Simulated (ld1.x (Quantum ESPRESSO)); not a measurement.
Nd (Z = 60): RRKJ pseudisation with PBE, fully relativistic reference atom.

| Quantity | Value |
| --- | --- |
| Element | Nd |
| Generator | ld1.x (Quantum ESPRESSO) 7.5 |
| Type | norm-conserving RRKJ (Kleinman–Bylander form) |
| Functional | PBE |
| Relativity | fully relativistic |
| Frozen core | [Xe] 4f3 |
| Valence charge | 3 |
| Reference configuration | 5d1 6s2 6p0 |
| Partial waves | 6s (bound): rc 3.85 bohr; 5d (bound): rc 2.70 bohr; 5f channel at 0.3 Ry: rc 4.05 bohr; 6p (bound, empty): rc 3.95 bohr |
| Local potential | the p channel |
| Core correction | a·sin(br)/r model core inside 1.50 bohr |

Open shells are filled in proportion to 2j + 1 (rel_dist='average').

All-electron outer shells of the reference configuration (PBE, scalar-relativistic, ld1.x):

```
shell  level (eV)  outermost node (bohr)  outermost maximum (bohr)
   5p      -24.67                   0.77                      1.48
   4f       -6.90                      –                      0.65
   6s       -3.87                   1.74                      3.60
   5d       -2.92                   0.87                      2.08
   6p       -1.34                   2.07                      4.74
```

Problem. Does the generator finish with these settings?

Solution. No. ld1.x (Quantum ESPRESSO) 7.5 stopped with "compute_chi: n is too large": the Bessel-function wave could not be built (negative determinant in compute_phi), and the routine for χ then failed on it.

Cost: the run behind this lasted 0.21 s of wall time on one thread (processor not recorded).
